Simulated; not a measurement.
Results of a calculation; reference values are marked as such.
The rutherfordium ion Rf2+, 102 electrons, occupied as [Xe] 4f14 5d10 5f14 6s1.5 6p6 7s2 7p0.5 (fractional occupations, a model configuration).

Level of theory: scalar-relativistic Kohn-Sham, PBEsol, spin-polarised, spherical densities, finite nucleus; open shells are filled with parallel spins first (spin-orbit coupling, left out, can overturn this in heavy ions); Fermi nuclear charge, rms radius 5.95 fm (estimated from 0.836 A^(1/3) + 0.57 fm) (a radial shooting solver on a logarithmic mesh with Libxc functionals).

Energy parts (eV):
part                       energy
total                 -1046275.16
kinetic                1308374.13
electron-nucleus      -2718227.65
Hartree                 379446.87
exchange-correlation    -15868.51

Orbitals (lengths in bohr, moments of r in powers of bohr; <r^-3> diverges for s and p1/2; r(90%) holds 90 % of the orbital's charge):
orbital  occ.  eigenvalue (eV)      <r^2>  r(90%)       <r^4>  <r^-3>
1s up       1        -157620.2  0.0001812  0.0212   9.873e-08       -
1s down     1        -157620.1  0.0001812  0.0212   9.873e-08       -
2s up       1        -30993.32   0.002661  0.0742  0.00001263       -
2s down     1        -30993.28   0.002661  0.0742  0.00001263       -
2p up       3        -24432.40   0.002577  0.0752  0.00001338   81630
2p down     3        -24432.37   0.002577  0.0752  0.00001338   81630
3s up       1        -8138.794    0.01714   0.180   0.0004451       -
3s down     1        -8138.762    0.01714   0.180   0.0004451       -
3p up       3        -6365.757    0.01950   0.194   0.0005951   20800
3p down     3        -6365.726    0.01950   0.194   0.0005951   20800
3d up       5        -5112.445    0.01646   0.184   0.0004698    2028
3d down     5        -5112.414    0.01646   0.184   0.0004698    2028
4s up       1        -2234.370    0.07721   0.374    0.008493       -
4s down     1        -2234.322    0.07721   0.374    0.008492       -
4p up       3        -1658.422    0.09391   0.414     0.01276    5828
4p down     3        -1658.368    0.09390   0.414     0.01276    5828
4d up       5        -1180.835     0.1013   0.437     0.01557   529.7
4d down     5        -1180.776     0.1013   0.437     0.01557   529.7
4f up       7        -710.3768    0.09408   0.436     0.01513   123.3
4f down     7        -710.3210    0.09407   0.436     0.01513   123.3
5s up       1        -546.9494     0.3084   0.739      0.1324       -
5s down     1        -546.8607     0.3083   0.739      0.1324       -
5p up       3        -359.6848     0.4038   0.851      0.2311    1560
5p down     3        -359.5842     0.4036   0.851      0.2309    1560
5d up       5        -192.7795     0.5374   0.997      0.4311   120.5
5d down     5        -192.6194     0.5369   0.996      0.4301   120.7
6s up       1        -100.2841      1.433    1.61       2.928       -
6s down   0.5         -99.8570      1.435    1.61       2.936       -
6p up       3         -55.5255      2.276    2.05       7.664   254.2
6p down     3         -55.1732      2.281    2.05       7.694   253.0
5f up       7         -40.6520      1.028    1.45       2.025   16.59
5f down     7         -40.3707      1.027    1.45       2.022   16.64
7s up       1         -21.9874      8.481    3.92       102.7       -
7s down     1         -21.6006      8.398    3.91       101.0       -
7p up     0.5         -13.9220      14.45    5.13       298.7   34.85
7p down     0         -13.4120      14.50    5.14       301.6   35.22

The highest occupied level is 7p up at -13.922 eV. Spin moment in Bohr magnetons: 1.

Run time: the run behind this needed 0.37 s of wall time on one thread (processor not recorded).
